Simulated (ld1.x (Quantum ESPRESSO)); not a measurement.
**thulium (Tm): TM pseudisation with BP86, fully relativistic reference atom.**

ld1.x (Quantum ESPRESSO) 7.5 was run on this input:

```
&input
   title='Tm', zed=69., rel=2, dft='BP', iswitch=3,
   config='[Xe] 4f12.5 5d0.5 6s2 6p0', rel_dist='average',
   nld=7, rlderiv=3.80, eminld=-2.0, emaxld=5.0, deld=0.02
 /
 &inputp
   pseudotype=2, tm=.true., lloc=-1, rcloc=2.95,
   nlcc=.true., rcore=1.15,
   file_pseudopw='Tm.UPF', file_wfcaegen='ae.wfc', file_wfcncgen='nc.wfc', file_beta='beta', file_chi='chi'
 /
4
6S  1  0   2.00   0.00  3.50  3.50  0.0
6P  2  1   0.00   0.00  3.50  3.50  0.0
5D  3  2   0.50   0.00  2.45  2.45  0.0
4F  4  3  12.50   0.00  1.30  1.30  0.0
 &test
   configts(1)='4f12.5 5d0.5 6s2 6p0'
 /
```

Command:

```bash
ld1.x < Tm.in > Tm.out
```

The program printed (shortened: banner, matrices, multipoles, cross overlaps and the repeated all-electron block are left out):

```
Program LD1 v.7.5
     --------------------------- All-electron run ----------------------------

     Tm
     dirac relativistic calculation

     atomic number is 69.00
     dft =BP   lsd =0 sic =0 latt =0  beta=0.20 tr2=1.0E-14
     Exchange-correlation= BP
                           (   1   1   1   1   0   0   0)
     mesh =1269 r(mesh) = 101.07810 a.u. xmin = -7.00 dx = 0.01250
     1 Ry =  13.60569312 eV, c = 137.03599908

     n l j   nl                  e(Ry)          e(Ha)          e(eV)
     Spin orbit split results
     1 0 0.5 1S 1( 2.00)     -4353.3799     -2176.6899    -59230.7505
     2 0 0.5 2S 1( 2.00)      -734.2450      -367.1225     -9989.9116
     2 1 0.5 2P 1( 2.00)      -699.8208      -349.9104     -9521.5467
     2 1 1.5 2P 1( 4.00)      -627.7469      -313.8735     -8540.9320
     3 0 0.5 3S 1( 2.00)      -165.2458       -82.6229     -2248.2834
     3 1 0.5 3P 1( 2.00)      -150.1056       -75.0528     -2042.2914
     3 1 1.5 3P 1( 4.00)      -134.8888       -67.4444     -1835.2550
     4 0 0.5 4S 1( 2.00)       -32.7733       -16.3866      -445.9033
     4 1 0.5 4P 1( 2.00)       -26.6856       -13.3428      -363.0760
     4 1 1.5 4P 1( 4.00)       -23.2461       -11.6230      -316.2789
     3 2 1.5 3D 1( 4.00)      -109.0727       -54.5364     -1484.0101
     3 2 2.5 3D 1( 6.00)      -105.7483       -52.8741     -1438.7786
     5 0 0.5 5S 1( 2.00)        -4.0847        -2.0424       -55.5752
     5 1 0.5 5P 1( 2.00)        -2.4266        -1.2133       -33.0162
     5 1 1.5 5P 1( 4.00)        -1.9943        -0.9971       -27.1336
     4 2 1.5 4D 1( 4.00)       -13.2345        -6.6173      -180.0649
     4 2 2.5 4D 1( 6.00)       -12.6082        -6.3041      -171.5432
     4 3 2.5 4F 1( 5.36)        -0.5182        -0.2591        -7.0503
     4 3 3.5 4F 1( 7.14)        -0.4276        -0.2138        -5.8182
     5 2 1.5 5D 1( 0.20)        -0.1247        -0.0623        -1.6960
     5 2 2.5 5D 1( 0.30)        -0.1063        -0.0531        -1.4463
     6 0 0.5 6S 1( 2.00)        -0.3221        -0.1610        -4.3822
     6 1 0.5 6P 1( 0.00)        -0.1142        -0.0571        -1.5532
     6 1 1.5 6P 1( 0.00)        -0.0930        -0.0465        -1.2653
     Averaged results
     1 0     1S 1( 2.00)     -4353.3799     -2176.6899    -59230.7505
     2 0     2S 1( 2.00)      -734.2450      -367.1225     -9989.9116
     2 1     2P 1( 6.00)      -651.7715      -325.8858     -8867.8036
     3 0     3S 1( 2.00)      -165.2458       -82.6229     -2248.2834
     3 1     3P 1( 6.00)      -139.9611       -69.9805     -1904.2672
     4 0     4S 1( 2.00)       -32.7733       -16.3866      -445.9033
     4 1     4P 1( 6.00)       -24.3926       -12.1963      -331.8779
     3 2     3D 1(10.00)      -107.0781       -53.5390     -1456.8712
     5 0     5S 1( 2.00)        -4.0847        -2.0424       -55.5752
     5 1     5P 1( 6.00)        -2.1384        -1.0692       -29.0945
     4 2     4D 1(10.00)       -12.8587        -6.4294      -174.9519
     4 3     4F 1(12.50)        -0.4664        -0.2332        -6.3462
     5 2     5D 1( 0.50)        -0.1136        -0.0568        -1.5462
     6 0     6S 1( 2.00)        -0.3221        -0.1610        -4.3822
     6 1     6P 1( 0.00)        -0.1001        -0.0500        -1.3613

     final scf error:  1.5E-15 reached in  30 iterations

     Etot =  -27167.819599 Ry,  -13583.909800 Ha, -369637.016290 eV

     Ekin =   30089.856729 Ry,   15044.928365 Ha,  409393.356774 eV
     Encl =  -67329.957123 Ry,  -33664.978562 Ha, -916070.734600 eV
     Eh   =   10649.350534 Ry,    5324.675267 Ha,  144891.795331 eV
     Exc  =    -577.069740 Ry,    -288.534870 Ha,   -7851.433796 eV

     normalization and overlap integrals

     s(1S/1S) =  1.000000  <r> =   0.0200  <r2> =    0.0005  r(max) =   0.0126
     s(2S/2S) =  1.000000  <r> =   0.0843  <r2> =    0.0085  r(max) =   0.0718
     s(2P/2P) =  1.000000  <r> =   0.0701  <r2> =    0.0061  r(max) =   0.0545
     s(2P/2P) =  1.000000  <r> =   0.0775  <r2> =    0.0073  r(max) =   0.0603
     s(3S/3S) =  1.000000  <r> =   0.2205  <r2> =    0.0557  r(max) =   0.2026
     s(3P/3P) =  1.000000  <r> =   0.2103  <r2> =    0.0515  r(max) =   0.1903
     s(3P/3P) =  1.000000  <r> =   0.2241  <r2> =    0.0583  r(max) =   0.2051
     s(4S/4S) =  1.000000  <r> =   0.4975  <r2> =    0.2797  r(max) =   0.4623
     s(4P/4P) =  1.000000  <r> =   0.5059  <r2> =    0.2916  r(max) =   0.4681
     s(4P/4P) =  1.000000  <r> =   0.5377  <r2> =    0.3292  r(max) =   0.4921
     s(3D/3D) =  1.000000  <r> =   0.1973  <r2> =    0.0458  r(max) =   0.1618
     s(3D/3D) =  1.000000  <r> =   0.2016  <r2> =    0.0477  r(max) =   0.1638
     s(5S/5S) =  1.000000  <r> =   1.2229  <r2> =    1.6858  r(max) =   1.0815
     s(5P/5P) =  1.000000  <r> =   1.3789  <r2> =    2.1678  r(max) =   1.1804
     s(5P/5P) =  1.000000  <r> =   1.4923  <r2> =    2.5438  r(max) =   1.2724
     s(4D/4D) =  1.000000  <r> =   0.5644  <r2> =    0.3701  r(max) =   0.4983
     s(4D/4D) =  1.000000  <r> =   0.5757  <r2> =    0.3850  r(max) =   0.5045
     s(4F/4F) =  1.000000  <r> =   0.7720  <r2> =    0.8073  r(max) =   0.4921
     s(4F/4F) =  1.000000  <r> =   0.7907  <r2> =    0.8559  r(max) =   0.4983
     s(5D/5D) =  1.000000  <r> =   3.0658  <r2> =   12.0621  r(max) =   1.9221
     s(5D/5D) =  1.000000  <r> =   3.2464  <r2> =   13.5729  r(max) =   2.0206
     s(6S/6S) =  1.000000  <r> =   3.8196  <r2> =   16.6292  r(max) =   3.2088
     s(6P/6P) =  1.000000  <r> =   5.1979  <r2> =   31.2710  r(max) =   4.2776
     s(6P/6P) =  1.000000  <r> =   5.6246  <r2> =   36.6708  r(max) =   4.6108

     ------------------------ End of All-electron run ------------------------

     --------------------- Generating NC pseudopotential ---------------------

      Generating local potential from pseudized AE potential:
      Matching radius rcloc =   2.9500

      Local pseudo, rcloc= 2.977 Estimated cut-off energy=     2.73 Ry

      Computing core charge for nlcc:

       r > 1.15 : true rho core
       r < 1.15 : rho core = a sin(br)/r    a=   9.81  b=   1.95

      Integrated core pseudo-charge :  11.18

     Fully relativistic calculation: |psi|^2

     Wfc 6S LC norm =  0.99996916 SC norm =  0.00002953 missing  0.00000132

     Wfc 6P LC norm =  0.99998429 SC norm =  0.00001558 missing  0.00000013

     Wfc 6P LC norm =  0.99998637 SC norm =  0.00001151 missing  0.00000213

     Wfc 5D LC norm =  0.99994349 SC norm =  0.00005649 missing  0.00000002

     Wfc 5D LC norm =  0.99994944 SC norm =  0.00004850 missing  0.00000206

     Wfc 4F LC norm =  0.99931104 SC norm =  0.00068896 missing  0.00000000

     Wfc 4F LC norm =  0.99932963 SC norm =  0.00067035 missing  0.00000002

      Wfc   6S  rcut= 3.459  Using Troullier-Martins method

      Wfc   6P  rcut= 3.459  Using Troullier-Martins method

      Wfc   6P  rcut= 3.459  Using Troullier-Martins method

      Wfc   5D  rcut= 2.437  Using Troullier-Martins method

      Wfc   5D  rcut= 2.437  Using Troullier-Martins method

      Wfc   4F  rcut= 1.305  Using Troullier-Martins method

      Wfc   4F  rcut= 1.305  Using Troullier-Martins method

     ------------------- End of pseudopotential generation -------------------

     Computing logarithmic derivative in   3.79872

       Warning: n=4, l=3 expected 0 nodes, found 1
       Setting wfc to zero for this iteration
       (This warning will only be printed once per wavefunction)

     Computing logarithmic derivative in   3.79872
     Computing the partial wave expansion
     R is outside the sphere for l=    0 j= 0.50
     R is outside the sphere for l=    1 j= 0.50
     R is outside the sphere for l=    1 j= 1.50
     R is outside the sphere for l=    2 j= 1.50
     R is outside the sphere for l=    2 j= 2.50
     R is outside the sphere for l=    3 j= 2.50
     R is outside the sphere for l=    3 j= 3.50

     ---------------------- Testing the pseudopotential ----------------------

     Tm
     dirac relativistic calculation

     atomic number is 69.00   valence charge is 15.00
     dft =BP   lsd =0 sic =0 latt =0  beta=0.20 tr2=1.0E-14
     mesh =1269 r(mesh) = 101.07810 xmin = -7.00 dx = 0.01250

     n l  j  nl             e AE (Ry)       e PS (Ry)    De AE-PS (Ry)
     4 3 2.5 4F   1( 5.36)       -0.51818       -0.51816       -0.00002
     4 3 3.5 4F   1( 7.14)       -0.42763       -0.42765        0.00001
     3 2 1.5 5D   1( 0.20)       -0.12465       -0.12465       -0.00000
     3 2 2.5 5D   1( 0.30)       -0.10630       -0.10630        0.00000
     1 0 0.5 6S   1( 2.00)       -0.32208       -0.32208        0.00000
     2 1 0.5 6P   1( 0.00)       -0.11416       -0.11416       -0.00000
     2 1 1.5 6P   1( 0.00)       -0.09300       -0.09300       -0.00000

     eps = 4.0E-15  iter = 16

     Etot =  -27167.819599 Ry,  -13583.909800 Ha, -369637.016290 eV
     Etotps =  -211.141602 Ry,    -105.570801 Ha,   -2872.727840 eV

     Ekin =     423.792021 Ry,     211.896010 Ha,    5765.984180 eV
     Encl =    -397.184130 Ry,    -198.592065 Ha,   -5403.965387 eV
     Ehrt =     195.497134 Ry,      97.748567 Ha,    2659.874011 eV
     Ecxc =     -48.285459 Ry,     -24.142730 Ha,    -656.957142 eV
     (Ecc =     -14.392730 Ry,      -7.196365 Ha,    -195.823070 eV)
     Epseu=    -384.961167 Ry,    -192.480583 Ha,   -5237.663502 eV

     ---------------------- End of pseudopotential test ----------------------
```

Generation and configuration tests took about 4.4 s on one core of a shared server CPU.

Transferability test of the new file with ld1.x, input:

```
&input
   title='Tm', zed=69., rel=2, dft='BP', iswitch=2,
   config='[Xe] 4f12.5 5d0.5 6s2 6p0', rel_dist='average'
 /
 &test
   file_pseudo='Tm.UPF', nconf=8,
   configts(1)='4f12.5 5d0.5 6s2 6p0',
   configts(2)='4f13 5d0 6s2 6p0',
   configts(3)='4f13 5d0 6s1 6p0',
   configts(4)='4f13 5d0 6s0 6p0',
   configts(5)='4f14 5d0 6s0 6p0',
   configts(6)='4f12 5d1 6s1 6p0',
   configts(7)='4f11 5d0 6s0 6p0',
   configts(8)='4f13 5d0 6s0 6p1'
 /
```

```bash
ld1.x < Tm.test.in > Tm.test.out
```

Pseudopotential blocks of its output, shortened (energy terms left out; the distinct warnings before each block abridged to one line each):

```
     Warning: n=4, l=3 expected 0 nodes, found 1
     ---------------------- Testing the pseudopotential ----------------------

     n l  j  nl             e AE (Ry)       e PS (Ry)    De AE-PS (Ry)
     4 3 2.5 4F   1( 5.36)       -0.51818       -0.51816       -0.00002
     4 3 3.5 4F   1( 7.14)       -0.42763       -0.42765        0.00001
     3 2 1.5 5D   1( 0.20)       -0.12465       -0.12465       -0.00000
     3 2 2.5 5D   1( 0.30)       -0.10630       -0.10630        0.00000
     1 0 0.5 6S   1( 2.00)       -0.32208       -0.32208        0.00000
     2 1 0.5 6P   1( 0.00)       -0.11416       -0.11416       -0.00000
     2 1 1.5 6P   1( 0.00)       -0.09300       -0.09300       -0.00000

     eps = 4.8E-15  iter = 17

     Etot =  -27167.819600 Ry,  -13583.909800 Ha, -369637.016304 eV
     Etotps =  -211.141601 Ry,    -105.570801 Ha,   -2872.727833 eV

     ---------------------- End of pseudopotential test ----------------------

          ---------------------- Testing the pseudopotential ----------------------

     n l  j  nl             e AE (Ry)       e PS (Ry)    De AE-PS (Ry)
     4 3 2.5 4F   1( 5.57)       -0.28568       -0.22462       -0.06106  !
     4 3 3.5 4F   1( 7.43)       -0.19777       -0.13775       -0.06002  !
     3 2 1.5 5D   1( 0.00)       -0.07653       -0.07265       -0.00388
     3 2 2.5 5D   1( 0.00)       -0.06273       -0.05951       -0.00322
     1 0 0.5 6S   1( 2.00)       -0.29575       -0.29875        0.00300
     2 1 0.5 6P   1( 0.00)       -0.10168       -0.10405        0.00237
     2 1 1.5 6P   1( 0.00)       -0.08286       -0.08509        0.00223

     eps = 5.4E-15  iter = 13

     Etot =  -27167.948973 Ry,  -13583.974487 Ha, -369638.776513 eV
     Etotps =  -211.255629 Ry,    -105.627814 Ha,   -2874.279256 eV
     dEtot_ae =      -0.129373 Ry
     dEtot_ps =      -0.114028 Ry,   Delta E=      -0.015345 Ry

     ---------------------- End of pseudopotential test ----------------------

          ---------------------- Testing the pseudopotential ----------------------

     n l  j  nl             e AE (Ry)       e PS (Ry)    De AE-PS (Ry)
     4 3 2.5 4F   1( 5.57)       -0.77624       -0.70526       -0.07098  !
     4 3 3.5 4F   1( 7.43)       -0.68823       -0.61840       -0.06983  !
     3 2 1.5 5D   1( 0.00)       -0.50792       -0.50187       -0.00605  !
     3 2 2.5 5D   1( 0.00)       -0.48712       -0.48182       -0.00530  !
     1 0 0.5 6S   1( 1.00)       -0.68763       -0.69143        0.00381
     2 1 0.5 6P   1( 0.00)       -0.43767       -0.44194        0.00426
     2 1 1.5 6P   1( 0.00)       -0.40402       -0.40820        0.00418

     eps = 9.2E-15  iter = 12

     Etot =  -27167.461148 Ry,  -13583.730574 Ha, -369632.139312 eV
     Etotps =  -210.764481 Ry,    -105.382241 Ha,   -2867.596852 eV
     dEtot_ae =       0.358452 Ry
     dEtot_ps =       0.377120 Ry,   Delta E=      -0.018668 Ry

     ---------------------- End of pseudopotential test ----------------------

          ---------------------- Testing the pseudopotential ----------------------

     n l  j  nl             e AE (Ry)       e PS (Ry)    De AE-PS (Ry)
     4 3 2.5 4F   1( 5.57)       -1.34361       -1.26930       -0.07431  !
     4 3 3.5 4F   1( 7.43)       -1.25542       -1.18238       -0.07305  !
     3 2 1.5 5D   1( 0.00)       -0.99866       -0.99685       -0.00181
     3 2 2.5 5D   1( 0.00)       -0.97084       -0.96981       -0.00103
     1 0 0.5 6S   1( 0.00)       -1.08317       -1.09561        0.01244  !
     2 1 0.5 6P   1( 0.00)       -0.77500       -0.78880        0.01381  !
     2 1 1.5 6P   1( 0.00)       -0.72671       -0.74292        0.01621  !

     eps = 1.6E-15  iter = 22

     Etot =  -27166.570599 Ry,  -13583.285299 Ha, -369620.022774 eV
     Etotps =  -209.867505 Ry,    -104.933752 Ha,   -2855.392867 eV
     dEtot_ae =       1.249001 Ry
     dEtot_ps =       1.274097 Ry,   Delta E=      -0.025095 Ry

     ---------------------- End of pseudopotential test ----------------------

          BEWARE! Errors in PS-KS equations
     Warning: n=1, l=0 expected 0 nodes, found 5
     Warning: n=2, l=1 expected 0 nodes, found 4
     Warning: n=3, l=2 expected 0 nodes, found 3
     ---------------------- Testing the pseudopotential ----------------------

     n l  j  nl             e AE (Ry)       e PS (Ry)    De AE-PS (Ry)
     4 3 2.5 4F   1( 6.00)       -0.32442       -0.02920       -0.29522  !
     4 3 3.5 4F   1( 8.00)       -0.24162       -0.02175       -0.21988  !
     3 2 1.5 5D   1( 0.00)       -0.34136       -0.34136        0.00000
     3 2 2.5 5D   1( 0.00)       -0.32746       -0.32746        0.00000
     1 0 0.5 6S   1( 0.00)       -0.56535       -0.56535        0.00000
     2 1 0.5 6P   1( 0.00)       -0.34612       -0.34612        0.00000
     2 1 1.5 6P   1( 0.00)       -0.32044       -0.32044        0.00000

     eps = 2.3E-28  iter =  7

     Etot =  -27167.316257 Ry,  -13583.658128 Ha, -369630.167967 eV
     Etotps =   -14.741886 Ry,      -7.370943 Ha,    -200.573572 eV
     dEtot_ae =       0.503343 Ry
     dEtot_ps =     196.399716 Ry,   Delta E=    -195.896372 Ry

     ---------------------- End of pseudopotential test ----------------------

          ---------------------- Testing the pseudopotential ----------------------

     n l  j  nl             e AE (Ry)       e PS (Ry)    De AE-PS (Ry)
     4 3 2.5 4F   1( 5.14)       -1.24957       -1.31172        0.06215  !
     4 3 3.5 4F   1( 6.86)       -1.15634       -1.21761        0.06127  !
     3 2 1.5 5D   1( 0.40)       -0.62009       -0.62293        0.00284
     3 2 2.5 5D   1( 0.60)       -0.59282       -0.59503        0.00221
     1 0 0.5 6S   1( 1.00)       -0.74494       -0.74265       -0.00228
     2 1 0.5 6P   1( 0.00)       -0.47325       -0.46754       -0.00571  !
     2 1 1.5 6P   1( 0.00)       -0.43495       -0.43081       -0.00414

     eps = 1.2E-15  iter = 22

     Etot =  -27167.055579 Ry,  -13583.527790 Ha, -369626.621263 eV
     Etotps =  -210.364034 Ry,    -105.182017 Ha,   -2862.148496 eV
     dEtot_ae =       0.764021 Ry
     dEtot_ps =       0.777567 Ry,   Delta E=      -0.013546 Ry

     ---------------------- End of pseudopotential test ----------------------

          ---------------------- Testing the pseudopotential ----------------------

     n l  j  nl             e AE (Ry)       e PS (Ry)    De AE-PS (Ry)
     4 3 2.5 4F   1( 4.71)       -4.22497       -4.71442        0.48946  !
     4 3 3.5 4F   1( 6.29)       -4.12571       -4.61139        0.48568  !
     3 2 1.5 5D   1( 0.00)       -2.84598       -3.01014        0.16416  !
     3 2 2.5 5D   1( 0.00)       -2.79164       -2.95096        0.15932  !
     1 0 0.5 6S   1( 0.00)       -2.46217       -2.46217        0.00000
     2 1 0.5 6P   1( 0.00)       -1.99547       -2.35153        0.35606  !
     2 1 1.5 6P   1( 0.00)       -1.89532       -1.89532        0.00000

     eps = 1.3E-15  iter =  7

     Etot =  -27161.245435 Ry,  -13580.622717 Ha, -369547.570222 eV
     Etotps =  -204.184227 Ry,    -102.092114 Ha,   -2778.067937 eV
     dEtot_ae =       6.574166 Ry
     dEtot_ps =       6.957374 Ry,   Delta E=      -0.383208 Ry

     ---------------------- End of pseudopotential test ----------------------

          ---------------------- Testing the pseudopotential ----------------------

     n l  j  nl             e AE (Ry)       e PS (Ry)    De AE-PS (Ry)
     4 3 2.5 4F   1( 5.57)       -0.88076       -0.80866       -0.07211  !
     4 3 3.5 4F   1( 7.43)       -0.79268       -0.72175       -0.07093  !
     3 2 1.5 5D   1( 0.00)       -0.58535       -0.57907       -0.00628  !
     3 2 2.5 5D   1( 0.00)       -0.56272       -0.55713       -0.00559  !
     1 0 0.5 6S   1( 0.00)       -0.74366       -0.74703        0.00338
     2 1 0.5 6P   1( 0.33)       -0.49261       -0.49544        0.00283
     2 1 1.5 6P   1( 0.67)       -0.45946       -0.46205        0.00259

     eps = 9.2E-15  iter = 12

     Etot =  -27167.189203 Ry,  -13583.594602 Ha, -369628.439313 eV
     Etotps =  -210.492352 Ry,    -105.246176 Ha,   -2863.894344 eV
     dEtot_ae =       0.630397 Ry
     dEtot_ps =       0.649249 Ry,   Delta E=      -0.018852 Ry

     ---------------------- End of pseudopotential test ----------------------
```
